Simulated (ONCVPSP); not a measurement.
lutetium: ONCV pseudisation with PBE, scalar-relativistic reference atom.

The input file (ONCVPSP 4.0.1):

```
# ATOM AND REFERENCE CONFIGURATION
# atsym  z   nc   nv     iexc    psfile
  Lu 71.00    9    6        4      upf
#
#   n    l    f
    1    0    2.00
    2    0    2.00
    2    1    6.00
    3    0    2.00
    3    1    6.00
    3    2   10.00
    4    0    2.00
    4    1    6.00
    4    2   10.00
    4    3   14.00
    5    0    2.00
    5    1    6.00
    5    2    1.00
    6    0    1.50
    6    1    0.50
#
# PSEUDOPOTENTIAL AND OPTIMIZATION
# lmax
    3
#
#   l,   rc,      ep,       ncon, nbas, qcut
    0    2.00    0.00    3    6    7.30
    1    1.95    0.00    4    7    5.50
    2    3.40    0.00    4    9    4.60
    3    1.05    0.00    4    8   19.30
#
# LOCAL POTENTIAL
# lloc, lpopt,  rc(5),   dvloc0
    4    5    1.05    3.00
#
# VANDERBILT-KLEINMAN-BYLANDER PROJECTORs
# l, nproj, debl
    0    2    2.00
    1    2    0.90
    2    2    2.10
    3    3    1.40
#
# MODEL CORE CHARGE
# icmod, fcfact, rcfact
    1    0.75    0.00
#
# LOG DERIVATIVE ANALYSIS
# epsh1, epsh2, depsh
   -4.00    5.00    0.02
#
# OUTPUT GRID
# rlmax, drl
    6.00    0.01
#
# TEST CONFIGURATIONS
# ncnf
    4
# nvcnf
#   n    l    f
    6
    4    3   14.00
    5    0    2.00
    5    1    6.00
    5    2    1.00
    6    0    2.00
    6    1    0.00
#
    6
    4    3   14.00
    5    0    2.00
    5    1    6.00
    5    2    1.00
    6    0    1.00
    6    1    0.00
#
    6
    4    3   14.00
    5    0    2.00
    5    1    6.00
    5    2    1.00
    6    0    0.00
    6    1    0.00
#
    6
    4    3   14.00
    5    0    2.00
    5    1    6.00
    5    2    1.00
    6    0    1.00
    6    1    1.00
#
```

Command:

```bash
oncvpsp.x < Lu.dat > Lu.out
```

The program printed (shortened: citation, most of the input echo, consistency checks and plot data are left out):

```
ONCVPSP  (Optimized Norm-Conservinng Vanderbilt PSeudopotential)
scalar-relativistic version 4.0.1

#   n    l    f        energy (Ha)
    1    0    2.00    -2.3242957E+03
    2    0    2.00    -3.9566936E+02
    2    1    6.00    -3.4805450E+02
    3    0    2.00    -8.9688853E+01
    3    1    6.00    -7.5402833E+01
    3    2   10.00    -5.8264845E+01
    4    0    2.00    -1.7876561E+01
    4    1    6.00    -1.3189969E+01
    4    2   10.00    -7.0798957E+00
    4    3   14.00    -3.8082269E-01
    5    0    2.00    -2.2713225E+00
    5    1    6.00    -1.1908303E+00
    5    2    1.00    -8.4916738E-02
    6    0    1.50    -1.8742486E-01
    6    1    0.50    -6.1665107E-02

Reference configufation results
  iterations    36
  all-electron total energy (Ha)   -1.45632824D+04

Begin loop to  construct optimized pseudo wave functions
and semi-local pseudopoentials for all angular momenta

Calculating optimized projector #   1

 for l=   0

    Fraction of norm inside rc  0.967218
    Optimizing pswf for qcut=   7.31 a_B^-1,  ecut=  26.72 Ha
    Residual kinetic energy error=  1.33D-07 Ha

    Energy error per electron        Cutoff
         Ha          eV             Ha
         0.01000     0.27211       10.93
         0.00100     0.02721       15.22
         0.00010     0.00272       18.38
         0.00001     0.00027       20.96

Calculating optimized projector #   2

 for l=   0

    Fraction of norm inside rc  0.071510
    Optimizing pswf for qcut=   7.31 a_B^-1,  ecut=  26.72 Ha
    Residual kinetic energy error=  2.58D-08 Ha

    Energy error per electron        Cutoff
         Ha          eV             Ha
         0.01000     0.27211        7.27
         0.00100     0.02721       13.64
         0.00010     0.00272       17.81
         0.00001     0.00027       21.02

Calculating optimized projector #   1

 for l=   1

    Fraction of norm inside rc  0.870463
    Optimizing pswf for qcut=   5.49 a_B^-1,  ecut=  15.09 Ha
    Residual kinetic energy error=  2.70D-05 Ha

    Energy error per electron        Cutoff
         Ha          eV             Ha
         0.01000     0.27211        7.05
         0.00100     0.02721        9.01
         0.00010     0.00272       11.11
         0.00001     0.00027       32.59

Calculating optimized projector #   2

 for l=   1

    Fraction of norm inside rc  0.023853
    Optimizing pswf for qcut=   5.49 a_B^-1,  ecut=  15.09 Ha
    Residual kinetic energy error=  1.06D-05 Ha

    Energy error per electron        Cutoff
         Ha          eV             Ha
         0.01000     0.27211        4.52
         0.00100     0.02721        6.84
         0.00010     0.00272        8.95
         0.00001     0.00027       15.38

   Wellstate for l =  2  n =  8
     eigenvalue =   2.0151
     asymptotic potential =   2.5151
     half-point radius =  5.6379

Calculating optimized projector #   1

 for l=   2

    Fraction of norm inside rc  0.727159
    Optimizing pswf for qcut=   4.60 a_B^-1,  ecut=  10.59 Ha
    Residual kinetic energy error=  3.47D-07 Ha

    Energy error per electron        Cutoff
         Ha          eV             Ha
         0.01000     0.27211        5.32
         0.00100     0.02721        6.96
         0.00010     0.00272        8.28
         0.00001     0.00027        9.18

Calculating optimized projector #   2

 for l=   2

    Fraction of norm inside rc  0.237988
    Optimizing pswf for qcut=   4.60 a_B^-1,  ecut=  10.59 Ha
    Residual kinetic energy error=  3.55D-05 Ha

    Energy error per electron        Cutoff
         Ha          eV             Ha
         0.01000     0.27211        7.49
         0.00100     0.02721        8.90
         0.00010     0.00272       10.12
         0.00001     0.00027       15.82

   Wellstate for l =  3  n =  5
     eigenvalue =   1.0192
     asymptotic potential =   1.5192
     half-point radius =  3.4739

   Wellstate for l =  3  n =  6
     eigenvalue =   2.4192
     asymptotic potential =   2.9192
     half-point radius =  3.3465

Calculating optimized projector #   1

 for l=   3

    Fraction of norm inside rc  0.835143
    Optimizing pswf for qcut=  19.31 a_B^-1,  ecut= 186.48 Ha
    Residual kinetic energy error=  2.28D-06 Ha

    Energy error per electron        Cutoff
         Ha          eV             Ha
         0.01000     0.27211      122.25
         0.00100     0.02721      139.69
         0.00010     0.00272      154.28
         0.00001     0.00027      166.87

Calculating optimized projector #   2

 for l=   3

    Fraction of norm inside rc  0.038360
    Optimizing pswf for qcut=  19.31 a_B^-1,  ecut= 186.48 Ha
    Residual kinetic energy error=  1.26D-08 Ha

    Energy error per electron        Cutoff
         Ha          eV             Ha
         0.01000     0.27211      101.40
         0.00100     0.02721      124.41
         0.00010     0.00272      142.93
         0.00001     0.00027      157.87

Calculating optimized projector #   3

 for l=   3

    Fraction of norm inside rc  0.039741
    Optimizing pswf for qcut=  19.31 a_B^-1,  ecut= 186.48 Ha
    Residual kinetic energy error=  6.14D-08 Ha

    Energy error per electron        Cutoff
         Ha          eV             Ha
         0.01000     0.27211      107.73
         0.00100     0.02721      130.71
         0.00010     0.00272      149.19
         0.00001     0.00027      164.21

Construct Vanderbilt / Kleinmman-Bylander projectors

B matrix Hermiticity error, ll=   0
   1   2    2.1365E-04

  Orthonormal projector coefficients  1.2101E+01  1.5120E+00

B matrix Hermiticity error, ll=   1
   1   2    6.4238E-05

  Orthonormal projector coefficients  7.9616E+00  9.5294E-01

B matrix Hermiticity error, ll=   2
   1   2    8.2237E-05

  Orthonormal projector coefficients  5.0257E+00 -4.6672E-01

B matrix Hermiticity error, ll=   3
   1   2    2.9874E-04
   1   3   -6.1331E-04
   2   3    8.1067E-05

  Orthonormal projector coefficients -4.3114E+01 -1.9402E+01 -3.3588E+00

Model core correction analysis
  based on d2Exc/dn_idn_j

d2excae - all-electron derivatives

   -2.129696D-02   -1.184194D-02   -8.624639D-03   -2.425063D-03
   -1.001323D-03   -3.577845D-04
   -1.184171D-02   -2.692801D-02   -2.347104D-02   -7.333181D-03
   -1.566249D-03   -7.164507D-04
   -8.624212D-03   -2.347115D-02   -2.417952D-02   -1.114068D-02
   -2.873567D-03   -7.374454D-04
   -2.439326D-03   -7.345358D-03   -1.123718D-02   -1.495389D-02
   -1.121427D-02   -2.613189D-03
   -1.032037D-03   -1.589618D-03   -3.067431D-03   -1.188201D-02
   -1.385027D-02   -3.820627D-03
   -3.829151D-04   -7.328485D-04   -8.823446D-04   -3.868856D-03
   -5.349103D-03   -1.731876D-03

d2excps - pseudofunction derivatives with no core correction

   -3.930915D-02   -1.852703D-02   -1.183104D-02   -2.117356D-03
   -1.506535D-03   -5.241183D-04
   -1.852696D-02   -2.500260D-02   -2.264466D-02   -6.539355D-03
   -1.489876D-03   -6.888382D-04
   -1.183067D-02   -2.264475D-02   -2.377548D-02   -1.084886D-02
   -2.868692D-03   -7.348229D-04
   -2.131595D-03   -6.551441D-03   -1.094529D-02   -1.633542D-02
   -1.153946D-02   -2.599757D-03
   -1.537240D-03   -1.513254D-03   -3.062524D-03   -1.220727D-02
   -1.381189D-02   -3.807969D-03
   -5.492337D-04   -7.052300D-04   -8.796981D-04   -3.855499D-03
   -5.336370D-03   -1.725488D-03

rms 2nd derivative error    3.511657E-03

Polynomial model core charge

d2excps - pseudofunction derivatives with core correction

   -2.304966D-02   -1.367498D-02   -9.746556D-03   -2.058733D-03
   -1.102800D-03   -4.098078D-04
   -1.367481D-02   -2.241919D-02   -2.103050D-02   -6.453577D-03
   -1.305432D-03   -6.070180D-04
   -9.746154D-03   -2.103055D-02   -2.275580D-02   -1.078191D-02
   -2.759525D-03   -6.847943D-04
   -2.072973D-03   -6.465656D-03   -1.087833D-02   -1.631855D-02
   -1.153082D-02   -2.596779D-03
   -1.133492D-03   -1.328786D-03   -2.953356D-03   -1.219862D-02
   -1.379454D-02   -3.801790D-03
   -4.349198D-04   -6.234040D-04   -8.296670D-04   -3.852521D-03
   -5.330191D-03   -1.722841D-03

rms 2nd derivative error    1.189504E-03

Pseudoatom total energy -271.008271

Diagnostic tests using Vanderbilt-Kleinman-Bylander pseudopotentials
  1 or more projectors used as specified by nproj input data

   l    rcore       rmatch      e in        delta e   norm test  slope test

   0   2.0112737   2.0723403  -2.2713225   0.0000010   1.0001659   1.0001540
   0   2.0112737   2.0723403  -0.1874249   0.0000023   1.0000323   1.0000214

   1   1.9520065   2.0112737  -1.1908303  -0.0000014   1.0001189   1.0001253
   1   1.9520065   2.0112737  -0.0616651   0.0000013   1.0000376   1.0000332

   2   3.4048146   3.5081922  -0.0849167  -0.0000001   1.0000171   1.0000182
   2   3.4048146   3.5081922   2.0150833   0.0000017   1.0000419   1.0000419

   3   1.0541180   1.0861234  -0.3808227   0.0000044   1.0004418   1.0004244
   3   1.0541180   1.0861234   1.0191773  -0.0000011   1.0006837   1.0006837
   3   1.0541180   1.0861234   2.4191773   0.0000969   1.0007251   1.0007251

 Testing for bound ghosts
   n   l    E NL Schr. Eq   E Basis Diag.   E Cutoff

   1   0       -2.271321       -2.271268     31.92
   2   0       -0.187423       -0.157048     31.92

   2   1       -1.190832       -1.190817     58.66
   3   1       -0.061664        0.047515     58.66

   3   2       -0.084917       -0.084475     38.23

   4   3       -0.380818       -0.377650    444.48

 Testing for highly-localized positive-energy ghosts
       l    <radius>/rc     E Basis Diag.   E Cutoff

       0        0.302728        1.718839     31.92  WARNING - GHOST(+)

       1        0.998995        6.509728     58.66  WARNING - GHOST(+)

       2        0.926440        7.231541     38.23  WARNING - GHOST(+)

Test configuration 0

   n   l     f        eae           eps        diff
   1   0  2.0000-2324.29567772
   2   0  2.0000 -395.66936451
   2   1  6.0000 -348.05450061
   3   0  2.0000  -89.68885341
   3   1  6.0000  -75.40283341
   3   2 10.0000  -58.26484523
   4   0  2.0000  -17.87656094
   4   1  6.0000  -13.18996893
   4   2 10.0000   -7.07989573
   4   3 14.0000   -0.38082269   -0.38081824    4.45D-06
   5   0  2.0000   -2.27132251   -2.27132147    1.04D-06
   5   1  6.0000   -1.19083032   -1.19083175   -1.43D-06
   5   2  1.0000   -0.08491674   -0.08491688   -1.44D-07
   6   0  1.5000   -0.18742486   -0.18742259    2.27D-06
   6   1  0.5000   -0.06166511   -0.06166383    1.28D-06

    Total energies and differences
      AE_ref= -1.45632824D+04  AE_tst= -1.45632824D+04  dif=  0.00D+00
      PS_ref= -2.71008271D+02  PS_tst= -2.71008271D+02  dif=  3.24D-09
      PSP excitation error= -3.24D-09

Test configuration 1

   n   l     f        eae           eps        diff
   1   0  2.0000-2324.26820613
   2   0  2.0000 -395.64221708
   2   1  6.0000 -348.02734846
   3   0  2.0000  -89.66179606
   3   1  6.0000  -75.37577554
   3   2 10.0000  -58.23778677
   4   0  2.0000  -17.84942303
   4   1  6.0000  -13.16281919
   4   2 10.0000   -7.05274527
   4   3 14.0000   -0.35366993   -0.35311483    5.55D-04
   5   0  2.0000   -2.24388440   -2.24365684    2.28D-04
   5   1  6.0000   -1.16354316   -1.16341747    1.26D-04
   5   2  1.0000   -0.06429442   -0.06430662   -1.22D-05
   6   0  2.0000   -0.17122821   -0.17120930    1.89D-05

    Total energies and differences
      AE_ref= -1.45632824D+04  AE_tst= -1.45633443D+04  dif= -6.19D-02
      PS_ref= -2.71008271D+02  PS_tst= -2.71070148D+02  dif= -6.19D-02
      PSP excitation error=  6.80D-06

Test configuration 2

   n   l     f        eae           eps        diff
   1   0  2.0000-2324.51635311
   2   0  2.0000 -395.88900639
   2   1  6.0000 -348.27421229
   3   0  2.0000  -89.90819034
   3   1  6.0000  -75.62217856
   3   2 10.0000  -58.48417305
   4   0  2.0000  -18.09594391
   4   1  6.0000  -13.40936529
   4   2 10.0000   -7.29926503
   4   3 14.0000   -0.60010037   -0.60145124   -1.35D-03
   5   0  2.0000   -2.49061525   -2.49147003   -8.55D-04
   5   1  6.0000   -1.41031480   -1.41089012   -5.75D-04
   5   2  1.0000   -0.28920603   -0.28943087   -2.25D-04
   6   0  1.0000   -0.37522948   -0.37529621   -6.67D-05

    Total energies and differences
      AE_ref= -1.45632824D+04  AE_tst= -1.45630736D+04  dif=  2.09D-01
      PS_ref= -2.71008271D+02  PS_tst= -2.70799373D+02  dif=  2.09D-01
      PSP excitation error= -5.97D-05

Test configuration 3

   n   l     f        eae           eps        diff
   1   0  2.0000-2324.81237825
   2   0  2.0000 -396.18303970
   2   1  6.0000 -348.56837581
   3   0  2.0000  -90.20111884
   3   1  6.0000  -75.91512588
   3   2 10.0000  -58.77716856
   4   0  2.0000  -18.38923957
   4   1  6.0000  -13.70277486
   4   2 10.0000   -7.59274822
   4   3 14.0000   -0.89339711   -0.89714269   -3.75D-03
   5   0  2.0000   -2.78461510   -2.78669441   -2.08D-03
   5   1  6.0000   -1.70270275   -1.70416350   -1.46D-03
   5   2  1.0000   -0.55354634   -0.55378028   -2.34D-04

    Total energies and differences
      AE_ref= -1.45632824D+04  AE_tst= -1.45625856D+04  dif=  6.97D-01
      PS_ref= -2.71008271D+02  PS_tst= -2.70310948D+02  dif=  6.97D-01
      PSP excitation error= -4.90D-04

Test configuration 4

   n   l     f        eae           eps        diff
   1   0  2.0000-2324.32215671
   2   0  2.0000 -395.69552332
   2   1  6.0000 -348.08066264
   3   0  2.0000  -89.71490976
   3   1  6.0000  -75.42889021
   3   2 10.0000  -58.29090523
   4   0  2.0000  -17.90271175
   4   1  6.0000  -13.21613482
   4   2 10.0000   -7.10606703
   4   3 14.0000   -0.40699771   -0.40754838   -5.51D-04
   5   0  2.0000   -2.29781486   -2.29802876   -2.14D-04
   5   1  6.0000   -1.21709715   -1.21721978   -1.23D-04
   5   2  1.0000   -0.10452244   -0.10449574    2.67D-05
   6   0  1.0000   -0.20226308   -0.20228800   -2.49D-05
   6   1  1.0000   -0.07282801   -0.07282968   -1.66D-06

    Total energies and differences
      AE_ref= -1.45632824D+04  AE_tst= -1.45632186D+04  dif=  6.38D-02
      PS_ref= -2.71008271D+02  PS_tst= -2.70944449D+02  dif=  6.38D-02
      PSP excitation error= -1.89D-05
```

The run took about 14 s on one core of a shared server CPU.
